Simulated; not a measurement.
One change: `[SiH3]C[CH2][GaH2]` becomes `BCC[SiH3]`.

PBE0-D4/def2-TZVP geometries, multiplicity 1. Each molecule was computed in one conformer, which needn't be the lowest.

Scalar relativity is left out up to krypton.

```json
{"property": "LUMO energy (PBE0/def2-TZVPP) / eV", "`[SiH3]C[CH2][GaH2]`": "-0.99"}
{"property": "LUMO energy (PBE/def2-TZVPP) / eV", "`[SiH3]C[CH2][GaH2]`": "-1.81"}
{"property": "HOMO energy (PBE0/def2-TZVPP) / eV", "`[SiH3]C[CH2][GaH2]`": "-7.41"}
{"property": "HOMO energy (ωB97M-V/def2-TZVPP) / eV", "`[SiH3]C[CH2][GaH2]`": "-9.60"}
{"property": "LUMO energy (B3LYP/def2-TZVPP) / eV", "`[SiH3]C[CH2][GaH2]`": "-1.20"}
{"property": "HOMO–LUMO gap (PBE0/def2-TZVPP) / eV", "`[SiH3]C[CH2][GaH2]`": "6.42"}
```

Q: What does the change do to each property? (An estimate is asked.)

A: Computed: 
```json
{"property": "LUMO energy (PBE0/def2-TZVPP) / eV", "`BCC[SiH3]`": "-1.10", "shift": "-0.11"}
{"property": "LUMO energy (PBE/def2-TZVPP) / eV", "`BCC[SiH3]`": "-2.09", "shift": "-0.28"}
{"property": "HOMO energy (PBE0/def2-TZVPP) / eV", "`BCC[SiH3]`": "-8.21", "shift": "-0.80"}
{"property": "HOMO energy (ωB97M-V/def2-TZVPP) / eV", "`BCC[SiH3]`": "-10.44", "shift": "-0.84"}
{"property": "LUMO energy (B3LYP/def2-TZVPP) / eV", "`BCC[SiH3]`": "-1.31", "shift": "-0.11"}
{"property": "HOMO–LUMO gap (PBE0/def2-TZVPP) / eV", "`BCC[SiH3]`": "7.12", "shift": "0.70"}
```

With PBE0 the HOMO falls by 0.80 eV and the LUMO falls by 0.11 eV, so the gap widens by about 0.69 eV. PBE moves the HOMO by -0.75 eV and ωB97M-V by -0.84 eV.

B3LYP here is the variant with VWN-RPA as its local correlation; programs differ in this.

Positive LUMOs are unbound, so they and the gaps depend on the basis.

Wall times of runs on species here (13 atoms): PBE0-D4/def2-TZVPP single point (2 runs), 2.4 to 4.8 s each; B97M-V/def2-TZVPP single point, 14 s; wB97M-V/def2-TZVPP single point (2 runs), 17 s each; PBE0-D4/def2-TZVP relaxation (2 runs), 23 to 65 s each; PBE0-D4/def2-TZVP vibrational analysis, 3.8 min. They ran on 4 threads of Arm Neoverse V1 or Arm Neoverse V2. The hosts were shared, and the program was a development build.
